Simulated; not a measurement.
## Abstraction of Br: GeH2Br2 + C3H5 → GeH2Br + C3H5Br

Species: GeH2Br2 `[Br][GeH2][Br]`, singlet; C3H5 `[CH2]C=C`, doublet; GeH2Br `[GeH2][Br]`, doublet; C3H5Br `C=CCBr`, singlet. A radical takes Br: the energy is the difference in strength between the Ge–Br bond broken and the C–Br bond made.

Shapes, held fixed at every level: PBE0-D4/def2-TZVP. Flexible molecules stand in one conformer, not always the lowest. Programs: an electronic-structure code. The zero-point and thermal change to 298 K, harmonic and unscaled (PBE0-D4/def2-TZVP), is +4.8 kJ/mol.

| level | kind | ΔH(298 K) (kJ/mol) | core time (sum over the molecules) |
| --- | --- | --- | --- |
| HF/def2-SVP | Hartree–Fock | +159.3 | – |
| HF/def2-TZVPP | Hartree–Fock | +155.5 | – |
| PBE-D4/def2-TZVPP | GGA | +102.6 | 20 s |
| B3LYP-D4/def2-TZVPP | global hybrid | +112.0 | 32 s |
| PBE0-D4/def2-TZVPP | global hybrid | +112.5 | 24 s |
| wB97X-V/def2-TZVPP | range-separated hybrid | +114.5 | 63 s |
| B2PLYP/def2-TZVPP | double hybrid | +109.2 | 40 s |

B2PLYP/def2-TZVPP gives ΔH(298 K) = +109.2 kJ/mol; the levels span +102.6 to +159.3. The median of the levels is +112.5. No measured value is set beside it here. Spin contamination: C3H5 (⟨S²⟩ up to 0.95). Open shells run unrestricted unless RO is named. Relativity is left out for Br, Ge unless named. Correlated rows may include outer-core shells of Br, Ge, which these sets cover unevenly. Core time is wall time times threads, on shared x86 and Arm servers, and rough.

Run times: 32 timed runs behind this (inputs of 4 to 9 atoms) took 1.2 to 72 s of wall time each (median 3.1 s), on 2 to 4 threads of Intel Xeon Platinum 8488C (where recorded). Among them: PBE-D4/def2-TZVPP single point (4 runs), 1.2 to 2.4 s each; PBE0-D4/def2-TZVP vibrational analysis (4 runs), 29 to 70 s each. Each time covers all that its run computed. Some hosts were shared with other jobs. The program was a development build.
